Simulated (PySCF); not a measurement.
B(H)(Cl)2(MeCN) (C2H4BCl2N), SMILES N#CC.ClBCl (of its parts, which are bonded in the computed structure), neutral, multiplicity 1.

The structure is a stationary point at B3LYP-D3(BJ)/def2-SVP. The structure was generated by enumeration; whether it is a known compound was not checked.

Two levels are set side by side: PBE/def2-TZVP (PySCF) and M06-2X/def2-TZVP (PySCF). Same geometry, gas phase. Differences are taken from unrounded values.

```json
[
 {"quantity": "orbital gap (eV)", "M06-2X": "8.55", "PBE": "3.89", "PBE minus M06-2X": "-4.66"},
 {"quantity": "highest occupied level (eV)", "M06-2X": "-8.86", "PBE": "-6.22", "PBE minus M06-2X": "2.64"},
 {"quantity": "lowest empty level (eV)", "M06-2X": "-0.32", "PBE": "-2.33", "PBE minus M06-2X": "-2.02"},
 {"quantity": "dipole moment (D)", "M06-2X": "9.46", "PBE": "8.92", "PBE minus M06-2X": "-0.54"},
 {"quantity": "mean polarisability (bohr³)", "M06-2X": "69.7", "PBE": "75.3", "PBE minus M06-2X": "5.7"}
]
```

PBE's occupied levels lie high since its potential decays too fast outside the molecule; exact exchange lowers them and widens the gap. Loosely held outer electrons make PBE densities more polarisable. Differences between two approximate levels are no errors against the true value.

Rough cost on one machine, each run with all the roots and properties that it gave: M06-2X against PBE about 3 times.
